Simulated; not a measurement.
Reactions of `[OH][GeH2][SiH2]S`.

Computed with an electronic-structure code on PBE0-D4/def2-TZVP structures; ΔE is electronic, products minus reactants. CCSD(T)/CBS is the MP2 limit (def2-TZVPP, def2-QZVPP) plus CCSD(T) − MP2 in def2-TZVPP, frozen cores. This one scheme is used for every species. Functionals use def2-TZVPP. For Ge, Se outer-core shells are correlated without core-valence functions, which leaves a few kJ/mol of doubt a bond. Scalar relativity is left out up to krypton. One conformer a species, not always the lowest.

```csv
reaction,ωB97M-V (kJ/mol),CCSD(T)/CBS(def2) (kJ/mol)
`[OH][GeH2][SiH2]S` + `N[SiH3]` → `[SiH3]N[SiH2]S` + `[OH][GeH3]`,-53,-52
`[OH][GeH2][SiH2]S` + `N[SiH3]` → `[OH][GeH2][NH][SiH3]` + `[SiH3]S`,-14,-16
`[OH][GeH2][SiH2]S` + `S=CS` → `S=C[SiH2]S` + `[OH][GeH2][SH]`,-49,-50
`[OH][GeH2][SiH2]S` + `CO[SiH2]C[SiH3]` → `[OH][GeH2][SiH2][SiH3]` + `CO[SiH2]CS`,116,112
`[OH][GeH2][SiH2]S` + `[OH][AlH2]` → `[AlH2][O][SiH2]S` + `[OH][GeH3]`,-106,-104
`[OH][GeH2][SiH2]S` + `CO[SiH](N)O` → `CO[SiH](O)[GeH2][OH]` + `N[SiH2]S`,23,24
`[OH][GeH2][SiH2]S` + H₂Se → `S[SiH2][SeH]` + `[OH][GeH3]`,-46,-47
`[OH][GeH2][SiH2]S` + `O[SiH2]O` → `[OH][GeH2][SiH](O)O` + `[SiH3]S`,7,10
`[OH][GeH2][SiH2]S` + H–F → `[OH][GeH2][F]` + `[SiH3]S`,-64,-54
`[OH][GeH2][SiH2]S` + `NCF` → `[OH][GeH2][NH]CF` + `[SiH3]S`,-6,-6
```

Largest T1 diagnostic: 0.018, for `S=CS`.

Wall times of runs on species here (2 to 15 atoms): PBE0-D4/def2-TZVPP single point (25 runs), 0.15 to 6.5 s each on 2 to 4 threads, plus one NVIDIA H100 GPU for 2 of the runs; PBE0-D4/def2-TZVP vibrational analysis (19 runs), 1.2 s to 3.5 min each on 2 to 4 threads. They ran on various AMD EPYC, Arm Neoverse and Intel Xeon processors (where recorded). Some hosts and some GPUs were shared, so the times are rough. The program was a development build.
